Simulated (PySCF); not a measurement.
SMILES C(C)OB([O])OCC (C4H10BO3), doublet (GFN2-xTB optimised geometry):

```
18

C      0.215    -2.311     0.465
C      0.891    -1.134    -0.200
O      0.211     0.075     0.000
B     -1.199     0.075     0.000
O     -1.897    -1.041     0.027
O     -1.811     1.298     0.000
C     -1.077     2.498    -0.086
C     -0.681     2.829    -1.520
H      0.480    -3.271     0.038
H      0.307    -2.306     1.547
H     -0.901    -2.070     0.249
H      0.989    -1.315    -1.280
H      1.897    -0.980     0.216
H     -0.183     2.439     0.545
H     -1.745     3.271     0.311
H     -0.184     3.795    -1.554
H     -1.564     2.858    -2.153
H     -0.004     2.067    -1.897
```

Computed with unrestricted CAM-B3LYP/def2-SVP (PySCF).

Q: What are the frontier orbital energies (α orbitals alone; a β orbital can be the lowest empty one) and the dipole moment?

A: HOMO-2 -10.09 eV, HOMO-1 -9.83 eV, HOMO -9.38 eV, LUMO 2.53 eV, LUMO+1 3.27 eV; dipole moment 2.69 D.

On the same geometry unrestricted PBE/def2-SVP run with PySCF 2.14.0 gives HOMO-2 -6.89 eV, HOMO-1 -6.69 eV, HOMO -6.35 eV, LUMO 0.77 eV, LUMO+1 1.39 eV; dipole moment 2.95 D.

Meta-Löwdin charges at CAM-B3LYP/def2-SVP: C1 -0.26, C2 0.05, O3 -0.42, B4 0.51, O5 -0.31, O6 -0.41, C7 0.06, C8 -0.29, H9 0.11, H10 0.11, H11 0.17, H12 0.09, H13 0.11, H14 0.09, H15 0.10, H16 0.10, H17 0.10, H18 0.10.
